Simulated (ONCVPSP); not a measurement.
**germanium (Ge): ONCV pseudisation with PBEsol, scalar-relativistic reference atom.**

ONCVPSP 4.0.1 was run on this input:

```
# ATOM AND REFERENCE CONFIGURATION
# atsym  z   nc   nv     iexc    psfile
  Ge 32.00    5    3  -116133      upf
#
#   n    l    f
    1    0    2.00
    2    0    2.00
    2    1    6.00
    3    0    2.00
    3    1    6.00
    3    2   10.00
    4    0    2.00
    4    1    2.00
#
# PSEUDOPOTENTIAL AND OPTIMIZATION
# lmax
    2
#
#   l,   rc,      ep,       ncon, nbas, qcut
    0    1.55    0.00    5    8    4.00
    1    1.55    0.00    5   10    5.40
    2    0.95    0.00    4    8   18.00
#
# LOCAL POTENTIAL
# lloc, lpopt,  rc(5),   dvloc0
    4    4    0.90    0.00
#
# VANDERBILT-KLEINMAN-BYLANDER PROJECTORs
# l, nproj, debl
    0    2    0.70
    1    1    0.70
    2    2    0.70
#
# MODEL CORE CHARGE
# icmod, fcfact, rcfact
    3    2.75    1.10
#
# LOG DERIVATIVE ANALYSIS
# epsh1, epsh2, depsh
   -3.00    5.00    0.02
#
# OUTPUT GRID
# rlmax, drl
    6.00    0.01
#
# TEST CONFIGURATIONS
# ncnf
    4
# nvcnf
#   n    l    f
    3
    3    2   10.00
    4    0    2.00
    4    1    1.00
#
    3
    3    2   10.00
    4    0    2.00
    4    1    0.00
#
    3
    3    2   10.00
    4    0    1.00
    4    1    0.00
#
    3
    3    2   10.00
    4    0    1.00
    4    1    3.00
#
```

Command:

```bash
oncvpsp.x < Ge.dat > Ge.out
```

Output (shortened: citation, most of the input echo, consistency checks and plot data are left out):

```
ONCVPSP  (Optimized Norm-Conservinng Vanderbilt PSeudopotential)
scalar-relativistic version 4.0.1

#   n    l    f        energy (Ha)
    1    0    2.00    -4.0247926E+02
    2    0    2.00    -5.0369946E+01
    2    1    6.00    -4.4028549E+01
    3    0    2.00    -6.1781554E+00
    3    1    6.00    -4.2418163E+00
    3    2   10.00    -1.0772108E+00
    4    0    2.00    -4.3157489E-01
    4    1    2.00    -1.4321623E-01

Reference configufation results
  iterations    26
  all-electron total energy (Ha)   -2.09729404D+03

Begin loop to  construct optimized pseudo wave functions
and semi-local pseudopoentials for all angular momenta

   Wellstate for l =  0  n =  5
     eigenvalue =   0.2684
     asymptotic potential =   0.7684
     half-point radius =  5.6292

Calculating optimized projector #   1

 for l=   0

    Fraction of norm inside rc  0.251382
    Optimizing pswf for qcut=   4.01 a_B^-1,  ecut=   8.03 Ha
    Residual kinetic energy error=  2.12D-03 Ha

    Energy error per electron        Cutoff
         Ha          eV             Ha
         0.01000     0.27211        5.58
         0.00100     0.02721       24.78
         0.00010     0.00272       62.85
         0.00001     0.00027       73.27

Calculating optimized projector #   2

 for l=   0

    Fraction of norm inside rc  0.091101
    Optimizing pswf for qcut=   4.01 a_B^-1,  ecut=   8.03 Ha
    Residual kinetic energy error=  1.79D-03 Ha

    Energy error per electron        Cutoff
         Ha          eV             Ha
         0.01000     0.27211        5.72
         0.00100     0.02721        8.63
         0.00010     0.00272       12.87
         0.00001     0.00027       85.67

Calculating optimized projector #   1

 for l=   1

    Fraction of norm inside rc  0.103877
    Optimizing pswf for qcut=   5.41 a_B^-1,  ecut=  14.62 Ha
    Residual kinetic energy error=  1.07D-03 Ha

    Energy error per electron        Cutoff
         Ha          eV             Ha
         0.01000     0.27211        1.88
         0.00100     0.02721       15.48
         0.00010     0.00272      124.06
         0.00001     0.00027      143.44

WARNING wellstate: negative energy specified for n= 4 l=  2
WARNING scattering state with energy  0.25000000
WARNING will be used for the first projector

   Wellstate for l =  2  n =  4
     eigenvalue =   0.2500
     asymptotic potential =   0.7500
     half-point radius =  6.3774

Calculating optimized projector #   1

 for l=   2

    Fraction of norm inside rc  0.769466
    Optimizing pswf for qcut=  18.01 a_B^-1,  ecut= 162.22 Ha
    Residual kinetic energy error=  4.01D-07 Ha

    Energy error per electron        Cutoff
         Ha          eV             Ha
         0.01000     0.27211      103.08
         0.00100     0.02721      121.39
         0.00010     0.00272      136.39
         0.00001     0.00027      147.48

Calculating optimized projector #   2

 for l=   2

    Fraction of norm inside rc  0.017837
    Optimizing pswf for qcut=  18.01 a_B^-1,  ecut= 162.22 Ha
    Residual kinetic energy error=  3.03D-08 Ha

    Energy error per electron        Cutoff
         Ha          eV             Ha
         0.01000     0.27211       70.02
         0.00100     0.02721       96.42
         0.00010     0.00272      117.35
         0.00001     0.00027      133.96

Construct Vanderbilt / Kleinmman-Bylander projectors

B matrix Hermiticity error, ll=   0
   1   2    3.0856E-05

  Orthonormal projector coefficients -3.3662E+01  5.7162E+00

B matrix Hermiticity error, ll=   2
   1   2    1.0628E-04

  Orthonormal projector coefficients -2.7044E+01 -6.8120E+00

Model core correction analysis
  based on d2Exc/dn_idn_j

d2excae - all-electron derivatives

   -3.319715D-02   -6.060385D-03   -2.761539D-03
   -6.059872D-03   -3.190151D-02   -2.442853D-02
   -2.761451D-03   -2.442777D-02   -2.641471D-02

d2excps - pseudofunction derivatives with no core correction

   -5.376904D-02   -6.592688D-03   -2.862770D-03
   -6.592140D-03   -3.256980D-02   -2.465687D-02
   -2.862715D-03   -2.465639D-02   -2.646088D-02

rms 2nd derivative error    6.866527E-03

rmatch, rhocmatch    0.6903   24.9718

Teter function model core charge with specified parameters

d2excps - pseudofunction derivatives with core correction

   -4.707647D-02   -6.538469D-03   -2.841582D-03
   -6.537918D-03   -3.256837D-02   -2.465649D-02
   -2.841525D-03   -2.465602D-02   -2.646082D-02

rms 2nd derivative error    4.638681E-03

Pseudoatom total energy  -92.545777

Diagnostic tests using Vanderbilt-Kleinman-Bylander pseudopotentials
  1 or more projectors used as specified by nproj input data

   l    rcore       rmatch      e in        delta e   norm test  slope test

   0   1.5571661   1.6044450  -0.4315749  -0.0000022   1.0000484   1.0000390
   0   1.5571661   1.6044450   0.2684251   0.0000008   1.0000773   1.0000773

   1   1.5571661   1.6044450  -0.1432162   0.0000031   1.0000132   1.0000067

   2   0.9534557   0.9824047  -1.0772108  -0.0000223   1.0002209   1.0002485
   2   0.9534557   0.9824047   0.2500000  -0.0000131   1.0003906   1.0003906

 Testing for bound ghosts
   n   l    E NL Schr. Eq   E Basis Diag.   E Cutoff

       0                       -8.734981    107.26  WARNING - GHOST(-)
   1   0       -0.431577       -0.417867    107.26

   2   1       -0.143213       -0.087928    161.73

   3   2       -1.077233       -1.073136    379.17

 Testing for highly-localized positive-energy ghosts
       l    <radius>/rc     E Basis Diag.   E Cutoff

       0        0.332442        1.697545    107.26  WARNING - GHOST(+)

       0        0.835504       32.710542    107.26  WARNING - GHOST(+)

       1        0.889131        1.509387    161.73  WARNING - GHOST(+)

Test configuration 0

   n   l     f        eae           eps        diff
   1   0  2.0000 -402.47925915
   2   0  2.0000  -50.36994596
   2   1  6.0000  -44.02854919
   3   0  2.0000   -6.17815540
   3   1  6.0000   -4.24181632
   3   2 10.0000   -1.07721084   -1.07723314   -2.23D-05
   4   0  2.0000   -0.43157489   -0.43157704   -2.16D-06
   4   1  2.0000   -0.14321623   -0.14321311    3.12D-06

    Total energies and differences
      AE_ref= -2.09729404D+03  AE_tst= -2.09729404D+03  dif=  0.00D+00
      PS_ref= -9.25457771D+01  PS_tst= -9.25457771D+01  dif=  9.24D-13
      PSP excitation error= -9.24D-13

Test configuration 1

   n   l     f        eae           eps        diff
   1   0  2.0000 -402.81481964
   2   0  2.0000  -50.70273372
   2   1  6.0000  -44.36169648
   3   0  2.0000   -6.51055147
   3   1  6.0000   -4.57423367
   3   2 10.0000   -1.40889149   -1.40688022    2.01D-03
   4   0  2.0000   -0.73106627   -0.73092996    1.36D-04
   4   1  1.0000   -0.41368296   -0.41365483    2.81D-05

    Total energies and differences
      AE_ref= -2.09729404D+03  AE_tst= -2.09702014D+03  dif=  2.74D-01
      PS_ref= -9.25457771D+01  PS_tst= -9.22718733D+01  dif=  2.74D-01
      PSP excitation error= -2.80D-06

Test configuration 2

   n   l     f        eae           eps        diff
   1   0  2.0000 -403.22436181
   2   0  2.0000  -51.10592045
   2   1  6.0000  -44.76566347
   3   0  2.0000   -6.91266269
   3   1  6.0000   -4.97630339
   3   2 10.0000   -1.80910453   -1.80504211    4.06D-03
   4   0  2.0000   -1.07613442   -1.07638690   -2.52D-04

    Total energies and differences
      AE_ref= -2.09729404D+03  AE_tst= -2.09645239D+03  dif=  8.42D-01
      PS_ref= -9.25457771D+01  PS_tst= -9.17038453D+01  dif=  8.42D-01
      PSP excitation error= -2.86D-04

Test configuration 3

   n   l     f        eae           eps        diff
   1   0  2.0000 -403.75293915
   2   0  2.0000  -51.62171909
   2   1  6.0000  -45.28256486
   3   0  2.0000   -7.42891696
   3   1  6.0000   -5.49206982
   3   2 10.0000   -2.31953567   -2.31029144    9.24D-03
   4   0  1.0000   -1.48424128   -1.48370772    5.34D-04

    Total energies and differences
      AE_ref= -2.09729404D+03  AE_tst= -2.09517392D+03  dif=  2.12D+00
      PS_ref= -9.25457771D+01  PS_tst= -9.04251994D+01  dif=  2.12D+00
      PSP excitation error= -4.57D-04

Test configuration 4

   n   l     f        eae           eps        diff
   1   0  2.0000 -402.54582572
   2   0  2.0000  -50.43387774
   2   1  6.0000  -44.09247736
   3   0  2.0000   -6.24414314
   3   1  6.0000   -4.30760385
   3   2 10.0000   -1.14115870   -1.13961181    1.55D-03
   4   0  1.0000   -0.46671607   -0.46639658    3.19D-04
   4   1  3.0000   -0.16862105   -0.16849163    1.29D-04

    Total energies and differences
      AE_ref= -2.09729404D+03  AE_tst= -2.09700073D+03  dif=  2.93D-01
      PS_ref= -9.25457771D+01  PS_tst= -9.22525280D+01  dif=  2.93D-01
      PSP excitation error=  5.39D-05
```

Note: ghosts flagged at negative energy: s at -237.7 eV; GHOST(+) flagged for p at 41.1 eV, s at 46.2 eV. A true bound ghost makes a file unfit for plane-wave use.

The run took about 4 s on one core of a shared server CPU.
